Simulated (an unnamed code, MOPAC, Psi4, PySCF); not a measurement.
Pair of molecules: GeH4 (SMILES [GeH4]) (first 5 atoms) with CH4S (SMILES CS); geometry from B3LYP-D3(BJ)/def2-TZVP.
(charge 0, multiplicity 1):
```xyz
11

Ge    -0.00003     0.13432     0.16205
H     -1.52394     0.28526     0.22581
H      0.41839    -1.23619     0.71576
H      0.68099     1.24488     0.97313
H      0.45959     0.23236    -1.30489
C      1.05853    -0.29820     3.99155
S     -0.75247    -0.22582     3.80856
H      1.52855    -0.69742     3.09514
H      1.38948     0.72918     4.13302
H      1.34382    -0.88383     4.86276
H     -0.95362    -1.54037     3.62257
```

| level | interaction energy (kJ/mol) | minus MP2/CBS(def2-TZVPPD, def2-QZVPPD) + ΔCCSD(T)/def2-SVPD | cost |
|---|---|---|---|
| AM1 | -0.3 | 7.9 | - |
| PM6 | -1.5 | 6.8 | - |
| HF/3-21G (no counterpoise) | -5.8 | 2.4 | - |
| HF/6-31G* | 4.3 | 12.6 | - |
| HF/def2-SVPD | 3.7 | 11.9 | - |
| HF/def2-TZVPPD | 3.9 | 12.1 | - |
| revPBE/def2-TZVPPD | 4.4 | 12.6 | ×1 |
| B3LYP/LANL2DZ (no counterpoise) | 0.7 | 9.0 | - |
| B3LYP/def2-TZVPPD | 2.0 | 10.2 | ×1 |
| B3LYP-D3(BJ)/def2-TZVPPD | -9.2 | -0.9 | ×1 |
| PBE0-D3(BJ)/def2-TZVPPD | -9.1 | -0.9 | ×1 |
| MP2/6-31G* (no counterpoise) | -3.6 | 4.6 | - |
| MP2/CBS(def2-TZVPPD, def2-QZVPPD) + ΔCCSD(T)/def2-SVPD | -8.2 | 0.0 | ×8 |
| SAPT0/aug-cc-pVDZ | -8.5 | -0.2 | - |

 The comparison column counts from a level with limits of its own.

The rows run from -9.2 (B3LYP-D3(BJ)/def2-TZVPPD) to 4.4 kJ/mol (revPBE/def2-TZVPPD). The dispersion term adds -11.2 in B3LYP-D3(BJ).

Monomers are frozen at their geometry in the pair; levels with a basis set take the counterpoise correction. Rows marked so take none.

Frozen-core correlation. Filled d and f shells under p-block atoms count as core. CBS: X⁻³ extrapolation of the correlation energy, Hartree–Fock from the larger set. Rows in 3-21G, 6-31G*, LANL2DZ carry no dispersion term and start afresh at each structure (6-31G* with six Cartesian d functions); the Pople sets are all-electron and without relativity. MP2/6-31G* freezes PySCF's default core, which leaves 3d correlated. LANL2DZ brings its own core potentials from Na on. The state reached by AM1, PM6 isn't checked.

The values were computed with the unnamed code (Gaussian basis) for Hartree–Fock, density functionals and correlated methods; MOPAC for AM1, PM6 (differences of heats of formation); Psi4 for SAPT; PySCF for 3-21G rows, 6-31G* rows, LANL2DZ rows, the dispersion terms. Values without a source in brackets are computed.

Costs are rough ratios of core time to PBE/def2-TZVPPD (about 14 s over the structures, on one shared machine); a dash marks a level with no comparable run of its own.

The unnamed code is a program for electronic structure.
